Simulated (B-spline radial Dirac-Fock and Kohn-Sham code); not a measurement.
Magnetic form factor of the 5f shell of Np⁶⁺

System: Np⁶⁺, configuration [Rn] 5f1.

Input of the calculation (task.json; shells as n, l, electrons):

```json
{"items": [{
  "Z": 93,
  "q": 6,
  "cfg": [[1, 0, 2], [2, 0, 2], [2, 1, 6], [3, 0, 2], [3, 1, 6], [3, 2, 10], [4, 0, 2], [4, 1, 6], [4, 2, 10], [4, 3, 14], [5, 0, 2], [5, 1, 6], [5, 2, 10], [5, 3, 1], [6, 0, 2], [6, 1, 6]],
  "A": 237,
  "rrms": 5.7436,
  "do": ["scatter"],
  "s": [0.0, 0.05, 0.1, 0.15, 0.2, 0.25, 0.3, 0.35, 0.4, 0.45, 0.5, 0.6, 0.7, 0.8, 0.9, 1.0, 1.1, 1.2, 1.4, 1.6, 1.8, 2.0, 2.5, 3.0, 3.5, 4.0, 5.0, 6.0],
  "pz": [0, 0.1, 0.2, 0.3, 0.4, 0.5, 0.6, 0.8, 1.0, 1.2, 1.4, 1.6, 1.8, 2.0, 2.5, 3.0, 4.0, 5.0, 7.0, 10.0, 15.0, 20.0, 30.0, 40.0, 60.0, 100.0],
  "hv_scatter": [1000, 2000, 10000, 17479.3, 20000, 30000, 50000, 1000000]
}]}
```

Launch: `python xray_run.py task.json out`

Calculated with a B-spline atomic structure program, using Dirac-Fock densities. ⟨j_K⟩ is the integral of the 5f radial density with the spherical Bessel function j_K(4πsr), s = sin θ/λ.

Hund's rules give S = 1/2, L = 3, J = 5/2 for 5f1, so g = 0.857, and the dipole approximation is F = ⟨j0⟩ + C₂⟨j2⟩ with C₂ = (2 − g)/g = 1.333.

```
s (Å⁻¹)     ⟨j0⟩     ⟨j2⟩    ⟨j4⟩    ⟨j6⟩  F (dipole)  tabulated ⟨j0⟩
      0   1.0000   0.0000  0.0000  0.0000      1.0000          0.9996
   0.05   0.9715   0.0113  0.0001  0.0000      0.9866          0.9709
    0.1   0.8908   0.0426  0.0008  0.0000      0.9476          0.8899
   0.15   0.7709   0.0866  0.0036  0.0001      0.8864          0.7698
    0.2   0.6291   0.1340  0.0100  0.0005      0.8079          0.6284
   0.25   0.4831   0.1762  0.0206  0.0016      0.7181          0.4832
    0.3   0.3471   0.2070  0.0350  0.0038      0.6232          0.3481
   0.35   0.2305   0.2236  0.0519  0.0075      0.5287          0.2319
    0.4   0.1377   0.2260  0.0695  0.0129      0.4390          0.1387
   0.45   0.0689   0.2163  0.0857  0.0199      0.3573          0.0690
    0.5   0.0217   0.1978  0.0992  0.0279      0.2854          0.0208
    0.6  -0.0228   0.1471  0.1148  0.0450      0.1733         -0.0243
    0.7  -0.0266   0.0949  0.1149  0.0598      0.0999         -0.0264
    0.8  -0.0134   0.0524  0.1034  0.0693      0.0565         -0.0116
    0.9   0.0031   0.0229  0.0856  0.0729      0.0336          0.0046
      1   0.0164   0.0053  0.0660  0.0712      0.0235          0.0159
    1.1   0.0247  -0.0031  0.0475  0.0655      0.0206          0.0221
    1.2   0.0283  -0.0054  0.0318  0.0574      0.0210          0.0250
    1.4   0.0257  -0.0010  0.0105  0.0390      0.0243          0.0265
    1.6   0.0175   0.0061  0.0008  0.0227      0.0256               –
```

Radial moments of the shell: ⟨r²⟩ = 1.569, ⟨r⁴⟩ = 4.137, ⟨r⁶⟩ = 16.98 in powers of bohr. Tabulated ⟨j0⟩: the fit in Brown, International Tables for Crystallography C, 4.4.5, itself from free-ion calculations whose configuration may differ.
